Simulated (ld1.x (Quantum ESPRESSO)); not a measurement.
## LDA (PZ) RRKJ dataset for actinium, scalar-relativistic all-electron reference.

```json
{
  "Element": "actinium",
  "Generator": "ld1.x (Quantum ESPRESSO) 7.5",
  "Type": "norm-conserving RRKJ (Kleinman–Bylander form)",
  "Functional": "LDA (PZ)",
  "Relativity": "scalar-relativistic",
  "Frozen core": "[Xe] 4f14 5d10",
  "Valence charge": "11",
  "Reference configuration": "6s2 6p6 6d1 7s2 7p0",
  "Partial waves": "6s (bound): rc 2.80 bohr; 6p (bound): rc 2.20 bohr; 6d (bound): rc 4.20 bohr; 5f channel at 0.15 Ry: rc 4.55 bohr",
  "Local potential": "all-electron potential smoothed inside 3.65 bohr (lloc = -2)",
  "Core correction": "a·sin(br)/r model core inside 1.90 bohr"
}
```

Occupied shells without a wave of their own: 7s. They enter only through the test configuration that unscreens the potential, and ld1.x also counts them in the model core charge.

Problem. Does the generator finish with these settings?

Solution. No. ld1.x (Quantum ESPRESSO) 7.5 stopped with "compute_phi: phi has nodes before r_c": the RRKJ expansion in Bessel functions gave a pseudo-wave with a node inside its radius. Before that it printed "This function has    1 nodes for 0 < r <    2.195".

Cost: the run behind this lasted 0.15 s of wall time on one thread (processor not recorded).
